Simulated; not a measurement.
Isolated molecules relaxed with PBE0-D4/def2-TZVP; ΔE leaves out vibrations. CBS: MP2 limit from def2 TZ/QZ plus the TZ coupled-cluster correction, frozen cores. Each species was taken in one conformer, which may not be the lowest.

Reaction (redistribution): `N#C[SiH2]N[SiH3]` + `F[SiH2][SiH](Cl)Cl` → `[SiH3]N[SiH2]Cl` + `N#C[SiH](Cl)[SiH2]F`

| species | CCSD(T)/CBS(def2) energy (Eh) |
| --- | --- |
| `N#C[SiH2]N[SiH3]` | -729.26217 |
| `F[SiH2][SiH](Cl)Cl` | -1599.46845 |
| `[SiH3]N[SiH2]Cl` | -1096.34659 |
| `N#C[SiH](Cl)[SiH2]F` | -1232.38364 |

Question: Work out ΔE.

Answer: ΔE = (-1096.34659) + (-1232.38364) − (-729.26217) − (-1599.46845) = 0.00039 Eh = +0.2 kcal/mol.

Largest T1 diagnostic among the species: 0.012.

Leaving LDA and LC-ωPBE aside and taking each functional with its dispersion term where it has one, the values, not all of them listed here, spread over 0.5 kcal/mol, from revPBE-D4 to BHLYP-D4.

Wall-clock times of runs on species here: PBE0-D4/def2-TZVP vibrational analysis (4 runs), 92 s to 2.9 min each. They ran on 2 to 4 threads of Arm Neoverse V1 or Intel Xeon at 2.6 GHz (where recorded). Some shared hosts; development build.
